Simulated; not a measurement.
Reaction (redistribution): `[SiH3][Sb]([SiH3])[Cl]` + `CC[O][Al]([F])[F]` → `CC[O][Sb]([SiH3])[Cl]` + `[F][Al]([F])[SiH3]`

Computed with an electronic-structure code on PBE0-D4/def2-TZVP structures; ΔE is electronic, products minus reactants. CCSD(T)/CBS is the MP2 limit (def2-TZVPP, def2-QZVPP) plus CCSD(T) − MP2 in def2-TZVPP, frozen cores. Functionals use def2-TZVPP. def2 core potentials past Kr. For Sb outer-core shells are correlated without core-valence functions, which leaves a few kJ/mol of doubt a bond. Each species was taken in one conformer, which may not be the lowest.

| level | ΔE (kJ/mol) |
| --- | --- |
| r2SCAN | 132.8 |
| RPA@PBE/def2-TZVPP | 126.0 |
| MP2/def2-SVP | 150.5 |
| HF/def2-QZVPP | 149.6 |

Problem. What does CCSD(T)/CBS give? (Estimate.)

Solution. Computed: +133.7 kJ/mol. The listed levels differ from it by -0.9, -7.7, 16.8, 15.9 kJ/mol.

Largest T1 diagnostic among the species: 0.014.

At CCSD(T), def2-SVP lies +9.5 kJ/mol from the extrapolated value and def2-TZVPP +1.3 kJ/mol. From PBE to PBE0 (25 % exact exchange), in def2-TZVPP and without D4, ΔE moves by +16.0 kJ/mol. In def2-TZVPP, CCSD(T) changes the Hartree–Fock value by −16.6 kJ/mol (the triples alone add −4.7 kJ/mol) and MP2 changes it by −6.2 kJ/mol.

CCSD(T)/CBS has its own doubt, a few kJ/mol and more with outer-core shells, so smaller differences from it don't rank the levels.

Wall-clock times of runs on species here: CCSD(T)/def2-TZVPP single point (4 runs), 15 s to 4.7 min each. They ran on 2 to 4 threads of various AMD EPYC and Arm Neoverse processors (where recorded), plus one NVIDIA H100 GPU for one of the runs. Some shared hosts and GPUs; development build.
